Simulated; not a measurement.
Gas-phase electronic energies from the program, PBE0-D4/def2-TZVP geometries. CBS: MP2 limit from def2 TZ/QZ plus the TZ coupled-cluster correction, frozen cores. This one scheme is used for every species. DFT in def2-TZVPP. B3LYP here is the variant with VWN-RPA as its local correlation; programs differ in this. HSE06 is defined as in plane-wave codes. For Br, Mg outer-core shells are correlated without core-valence functions, which leaves a few kJ/mol of doubt a bond. Scalar relativity is left out up to krypton. Each species was taken in one conformer, which may not be the lowest.

Consider the ligand exchange at a Mg–N bond: `[NH2][Mg][Br]` + CH₃OH → `C[O][Mg][Br]` + NH₃.

```json
{"level": "LDA (SPW92)", "ΔE (kJ/mol)": "-56.6", "difference from CCSD(T)/CBS": "5.8"}
{"level": "PBE-D4", "ΔE (kJ/mol)": "-56.7", "difference from CCSD(T)/CBS": "5.7"}
{"level": "revPBE-D4", "ΔE (kJ/mol)": "-56.6", "difference from CCSD(T)/CBS": "5.8"}
{"level": "r2SCAN-D4", "ΔE (kJ/mol)": "-62.0", "difference from CCSD(T)/CBS": "0.4"}
{"level": "B97M-V", "ΔE (kJ/mol)": "-62.6", "difference from CCSD(T)/CBS": "-0.2"}
{"level": "PBE0-D4", "ΔE (kJ/mol)": "-58.1", "difference from CCSD(T)/CBS": "4.3"}
{"level": "B3LYP-D4", "ΔE (kJ/mol)": "-61.8", "difference from CCSD(T)/CBS": "0.6"}
{"level": "r2SCANh-D4", "ΔE (kJ/mol)": "-61.9", "difference from CCSD(T)/CBS": "0.5"}
{"level": "r2SCAN0-D4", "ΔE (kJ/mol)": "-61.9", "difference from CCSD(T)/CBS": "0.5"}
{"level": "HSE06-D4", "ΔE (kJ/mol)": "-57.9", "difference from CCSD(T)/CBS": "4.5"}
{"level": "BHLYP-D4", "ΔE (kJ/mol)": "-63.8", "difference from CCSD(T)/CBS": "-1.4"}
{"level": "CAM-B3LYP-D4", "ΔE (kJ/mol)": "-62.5", "difference from CCSD(T)/CBS": "-0.1"}
{"level": "ωB97X-V", "ΔE (kJ/mol)": "-60.0", "difference from CCSD(T)/CBS": "2.4"}
{"level": "ωB97M-V", "ΔE (kJ/mol)": "-58.6", "difference from CCSD(T)/CBS": "3.8"}
{"level": "B2PLYP", "ΔE (kJ/mol)": "-61.6", "difference from CCSD(T)/CBS": "0.8"}
{"level": "PBE-QIDH", "ΔE (kJ/mol)": "-60.0", "difference from CCSD(T)/CBS": "2.4"}
{"level": "PBE", "ΔE (kJ/mol)": "-56.2", "difference from CCSD(T)/CBS": "6.2"}
{"level": "revPBE", "ΔE (kJ/mol)": "-56.0", "difference from CCSD(T)/CBS": "6.4"}
{"level": "r2SCAN", "ΔE (kJ/mol)": "-61.7", "difference from CCSD(T)/CBS": "0.7"}
{"level": "PBE0", "ΔE (kJ/mol)": "-57.6", "difference from CCSD(T)/CBS": "4.8"}
{"level": "B3LYP", "ΔE (kJ/mol)": "-61.0", "difference from CCSD(T)/CBS": "1.4"}
{"level": "r2SCANh", "ΔE (kJ/mol)": "-61.7", "difference from CCSD(T)/CBS": "0.7"}
{"level": "r2SCAN0", "ΔE (kJ/mol)": "-61.6", "difference from CCSD(T)/CBS": "0.8"}
{"level": "HSE06", "ΔE (kJ/mol)": "-57.4", "difference from CCSD(T)/CBS": "5.0"}
{"level": "BHLYP", "ΔE (kJ/mol)": "-63.1", "difference from CCSD(T)/CBS": "-0.7"}
{"level": "CAM-B3LYP", "ΔE (kJ/mol)": "-61.9", "difference from CCSD(T)/CBS": "0.5"}
{"level": "LC-ωPBE", "ΔE (kJ/mol)": "-60.1", "difference from CCSD(T)/CBS": "2.3"}
{"level": "RPA@PBE/def2-TZVPP", "ΔE (kJ/mol)": "-57.3", "difference from CCSD(T)/CBS": "5.1"}
{"level": "HF/def2-SVP", "ΔE (kJ/mol)": "-78.1", "difference from CCSD(T)/CBS": "-15.7"}
{"level": "MP2/def2-SVP", "ΔE (kJ/mol)": "-75.3", "difference from CCSD(T)/CBS": "-12.9"}
{"level": "CCSD/def2-SVP", "ΔE (kJ/mol)": "-75.2", "difference from CCSD(T)/CBS": "-12.8"}
{"level": "CCSD(T)/def2-SVP", "ΔE (kJ/mol)": "-74.7", "difference from CCSD(T)/CBS": "-12.3"}
{"level": "HF/def2-TZVPP", "ΔE (kJ/mol)": "-64.5", "difference from CCSD(T)/CBS": "-2.1"}
{"level": "MP2/def2-TZVPP", "ΔE (kJ/mol)": "-60.7", "difference from CCSD(T)/CBS": "1.7"}
{"level": "SCS-MP2/def2-TZVPP", "ΔE (kJ/mol)": "-61.2", "difference from CCSD(T)/CBS": "1.2"}
{"level": "CCSD/def2-TZVPP", "ΔE (kJ/mol)": "-59.8", "difference from CCSD(T)/CBS": "2.6"}
{"level": "CCSD(T)/def2-TZVPP", "ΔE (kJ/mol)": "-58.9", "difference from CCSD(T)/CBS": "3.5"}
{"level": "HF/def2-QZVPP", "ΔE (kJ/mol)": "-66.6", "difference from CCSD(T)/CBS": "-4.2"}
{"level": "MP2/def2-QZVPP", "ΔE (kJ/mol)": "-63.4", "difference from CCSD(T)/CBS": "-1.0"}
{"level": "MP2/CBS(def2)", "ΔE (kJ/mol)": "-64.2", "difference from CCSD(T)/CBS": "-1.8"}
{"level": "CCSD(T)/CBS", "ΔE (kJ/mol)": "-62.4", "difference from CCSD(T)/CBS": "0"}
```

Largest T1 diagnostic among the species: 0.009.

Leaving LDA and LC-ωPBE aside and taking each functional with its dispersion term where it has one, the values spread over 7.2 kJ/mol, from BHLYP-D4 to revPBE-D4. From BLYP to BHLYP (50 % exact exchange), in def2-TZVPP and without D4, ΔE moves by −3.1 kJ/mol.

CCSD(T)/CBS has its own doubt, a few kJ/mol and more with outer-core shells, so smaller differences from it don't rank the levels.

Wall-clock times of runs on species here (4 to 7 atoms): LC-wPBE/def2-TZVPP single point, 0.75 s; PBE-D4/def2-TZVPP single point (4 runs), 1.1 to 2.9 s each; r2SCANh-D4/def2-TZVPP single point (4 runs), 1.2 to 6.5 s each; HSE06-D4/def2-TZVPP single point (2 runs), 1.8 to 4 s each; PBE0-D4/def2-TZVP relaxation (4 runs), 2.4 to 29 s each; CCSD(T)/def2-QZVPP single point (2 runs), 10 to 87 s each. They ran on 2 threads of AMD EPYC 7R13 (where recorded). Some hosts were shared with other jobs. The program was a development build.
